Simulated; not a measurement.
The gradient vanishes at this geometry of SiCl3(OH) (point group Cs).

```xyz
6

Si    -0.2494     0.1090     0.1388
O      1.2934     0.2064    -0.3967
H      1.6467    -0.5736    -0.8549
Cl    -0.6526     1.8919     1.0301
Cl    -1.5583    -0.2165    -1.4041
Cl    -0.4797    -1.4172     1.4867
```
Charge 0, spin multiplicity 1.

**Question.** Minimum or saddle, according to PBE/def2-TZVP, restricted?

**Answer.** Minimum. Vibrational wavenumbers (cm⁻¹): 118, 158, 198, 226, 262, 273, 440, 585, 594, 811, 926, 3749.
